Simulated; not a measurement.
Reaction (ligand exchange at the Hf–O bond): `FC(F)(F)C[O][Hf]([Cl])([Cl])[Cl]` + `C=CC[TeH]` → `C=CC[Te][Hf]([Cl])([Cl])[Cl]` + `OCC(F)(F)F`

Isolated molecules relaxed with PBE0-D4/def2-TZVP; ΔE leaves out vibrations. CCSD(T)/CBS adds triple-zeta CCSD(T) − MP2 to the extrapolated MP2 energy (def2 sets, frozen cores). Functionals use def2-TZVPP. def2 core potentials past Kr. For Hf, Te outer-core shells are correlated without core-valence functions, which leaves a few kJ/mol of doubt a bond. Each species was taken in one conformer, which may not be the lowest.

```
         level  ΔE (kJ/mol)  difference from CCSD(T)/CBS
        PBE-D4         21.3                          3.2
       BLYP-D4         43.1                         25.0
  CAM-B3LYP-D4         50.3                         32.2
      PBE-QIDH         11.1                         -7.0
        r2SCAN         28.6                         10.5
       r2SCAN0         24.7                          6.6
         BHLYP         55.0                         36.9
     CAM-B3LYP         61.7                         43.6
       LC-ωPBE         42.8                         24.7
MP2/def2-QZVPP         -1.8                        -19.9
   CCSD(T)/CBS         18.1                            0
```

Largest T1 diagnostic among the species: 0.014.

In def2-TZVPP, CCSD(T) changes the Hartree–Fock value by −48.3 kJ/mol (the triples alone add −11.7 kJ/mol) and MP2 changes it by −70.3 kJ/mol. From PBE to PBE0 (25 % exact exchange), in def2-TZVPP and without D4, ΔE moves by −5.0 kJ/mol.

CCSD(T)/CBS has its own doubt, a few kJ/mol and more with outer-core shells, so smaller differences from it don't rank the levels.

Wall times of runs on species here (9 to 13 atoms): BLYP-D4/def2-TZVPP single point (4 runs), 0.6 to 3.6 s each on 2 to 4 threads, plus one NVIDIA H100 GPU for 2 of the runs; PBE0-D4/def2-TZVP vibrational analysis (4 runs), 39 s to 4.4 min each on 2 to 4 threads, plus one NVIDIA H100 GPU for 2 of the runs. They ran on AMD EPYC 7R13 or AMD EPYC 9R45 (where recorded). Some hosts and some GPUs were shared, and the program was a development build.
